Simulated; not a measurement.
The indium ion In3+, 46 electrons, occupied as [Ar] 3d10 4s2 4p4 4d10 5d2 (not the ground configuration).

Calculated with a radial shooting solver on a logarithmic mesh with Libxc functionals: non-relativistic Kohn-Sham, PBE, spin-unpolarised, spherical densities, point nucleus; relativity is left out, which matters for an element this heavy.

Energy parts (eV):
part                       energy
total                 -156001.906
kinetic                155942.045
electron-nucleus      -368837.070
Hartree                 61072.661
exchange-correlation    -4179.541

Orbitals (lengths in bohr, moments of r in powers of bohr; <r^-3> diverges for s and p1/2):
| orbital | occ. | eigenvalue (eV) | <r^-3> | <r> | <r^2> |
|---|---|---|---|---|---|
| 1s | 2 | -26855.59 | - | 0.03105 | 0.001290 |
| 2s | 2 | -3979.585 | - | 0.1343 | 0.02119 |
| 2p | 6 | -3720.449 | 3802 | 0.1146 | 0.01598 |
| 3s | 2 | -796.5424 | - | 0.3615 | 0.1492 |
| 3p | 6 | -690.3997 | 684.9 | 0.3527 | 0.1442 |
| 3d | 10 | -493.6671 | 108.5 | 0.3240 | 0.1246 |
| 4s | 2 | -161.4944 | - | 0.8648 | 0.8443 |
| 4p | 4 | -126.2162 | 125.5 | 0.9121 | 0.9469 |
| 4d | 10 | -67.3868 | 14.56 | 1.063 | 1.319 |
| 5s | 0 | -40.3390 | - | 2.110 | 4.982 |
| 5p | 0 | -31.6361 | 17.96 | 2.386 | 6.384 |
| 5d | 2 | -19.3981 | 1.647 | 3.167 | 11.25 |

The highest occupied level is 5d at -19.398 eV. The configuration is held as typed, so some empty levels lie below it. Virial ratio -V/T = 2.00038. The density falls to 0.001 e/bohr^3 at r = 4.57 bohr.

Run time: the run behind this needed 0.1 s of wall time on one thread (processor not recorded).
